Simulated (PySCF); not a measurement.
Job file and geometry (Å, from GFN2-xTB) of an NMR shielding run on `C=C(C)/C=[CH]/[Al]1[O]CC[O]1`, C₇H₁₁AlO₂, PySCF, GIAO PBE0/pcSseg-1 NMR shielding, non-relativistic, gas phase; density fitting, a coarse starting grid and PySCF grid level 2 are the driver's defaults:

```
$ OMP_NUM_THREADS=1 python probes_run.py task.json out

{"job": {"kind": "nmr", "xc": "PBE0", "basis": "pcSseg-1"}, "charge": 0, "multiplicity": 1}
C     -3.460925    -1.480702    -0.399417
C     -2.772402    -0.387986    -0.066271
C     -3.459116     0.882641     0.337960
C     -1.315451    -0.412411    -0.088064
C     -0.501924     0.611221     0.207537
Al     1.425426     0.369747     0.142801
O      2.384402    -0.996904    -0.215847
C      3.750790    -0.699910    -0.100991
C      3.953454     0.806897     0.303672
O      2.713871     1.443832     0.451861
H     -4.537819    -1.499985    -0.392815
H     -2.967891    -2.392674    -0.691199
H     -3.141670     1.186001     1.334713
H     -4.537871     0.750521     0.341945
H     -3.209302     1.684697    -0.355754
H     -0.879317    -1.362580    -0.375128
H     -0.920868     1.570150     0.494019
H      4.241483    -0.895142    -1.059997
H      4.194831    -1.349888     0.659912
H      4.500878     0.865958     1.250120
H      4.530499     1.323461    -0.470123
```

Problem. What does the program print?

Solution. 
```
coarse grid: 18224 points
cycle   1  E = -665.3338634683  dE =  1.339e+00  |g| = 1.037e+00  |ddm| = 4.232e+00
cycle   2  E = -665.0446985776  dE =  2.892e-01  |g| = 1.623e+00  |ddm| = 1.923e+00
cycle   3  E = -665.5374233018  dE = -4.927e-01  |g| = 1.341e-01  |ddm| = 1.293e+00
cycle   4  E = -665.5408900572  dE = -3.467e-03  |g| = 5.135e-02  |ddm| = 1.420e-01
cycle   5  E = -665.5415310645  dE = -6.410e-04  |g| = 1.390e-02  |ddm| = 4.954e-02
cycle   6  E = -665.5415683752  dE = -3.731e-05  |g| = 6.776e-03  |ddm| = 1.779e-02
cycle   7  E = -665.5415811356  dE = -1.276e-05  |g| = 5.761e-04  |ddm| = 6.691e-03
cycle   8  E = -665.5415811844  dE = -4.885e-08  |g| = 4.080e-04  |ddm| = 7.558e-04
final grid: 171856 points
cycle   9  E = -665.6235780840  dE = -4.586e-05  |g| = 1.392e-02  |ddm| = 3.952e-02
cycle  10  E = -665.6235387551  dE =  3.933e-05  |g| = 2.025e-02  |ddm| = 2.213e-02
cycle  11  E = -665.6236169710  dE = -7.822e-05  |g| = 1.949e-03  |ddm| = 1.340e-02
cycle  12  E = -665.6236177946  dE = -8.236e-07  |g| = 2.510e-04  |ddm| = 1.576e-03
cycle  13  E = -665.6236178032  dE = -8.557e-09  |g| = 1.797e-04  |ddm| = 4.223e-04
cycle  14  E = -665.6236178119  dE = -8.681e-09  |g| = 3.941e-05  |ddm| = 1.899e-04
cycle  15  E = -665.6236178123  dE = -3.702e-10  |g| = 8.170e-06  |ddm| = 4.396e-05
converged SCF energy = -665.6236178123

GIAO shielding tensors (ppm)
atom      isotropic    diamagn.    paramagn.     s11        s22        s33       span
  0 C       56.958     251.437    -194.479    -42.137     69.590    143.420    185.557
  1 C       35.534     261.489    -225.955    -78.787     25.779    159.609    238.395
  2 C      166.645     244.812     -78.167    156.599    159.454    183.883     27.284
  3 C       19.108     259.881    -240.772   -106.599     25.714    138.211    244.809
  4 C       65.173     259.707    -194.534    -26.919     41.494    180.944    207.864
  5 Al     412.975     800.892    -387.917    334.640    379.414    524.871    190.231
  6 O      298.123     403.844    -105.721    181.547    335.324    377.497    195.950
  7 C      120.023     238.447    -118.425     93.084    105.903    161.081     67.997
  8 C      119.711     239.810    -120.098     92.197    106.234    160.704     68.507
  9 O      293.049     403.556    -110.507    176.597    329.389    373.162    196.565
 10 H       26.042      28.544      -2.502     23.538     24.770     29.818      6.280
 11 H       26.241      32.300      -6.060     23.533     24.992     30.197      6.663
 12 H       29.728      28.942       0.786     25.612     28.813     34.760      9.149
 13 H       29.818      26.761       3.057     25.736     28.803     34.913      9.177
 14 H       29.717      28.822       0.895     25.700     28.550     34.901      9.201
 15 H       24.326      37.623     -13.297     21.203     21.566     30.209      9.006
 16 H       25.871      35.053      -9.182     23.432     24.128     30.054      6.622
 17 H       27.400      27.622      -0.222     22.915     25.922     33.362     10.447
 18 H       27.397      27.644      -0.247     22.887     25.917     33.388     10.500
 19 H       27.372      27.032       0.340     22.960     25.872     33.284     10.325
 20 H       27.373      27.079       0.293     22.918     25.874     33.326     10.408
```

Size and cost of the density-fitted run: 232 basis functions, 57 s wall time on 1 thread of an Arm Neoverse V1, shared host; peak memory 0.97 GiB.
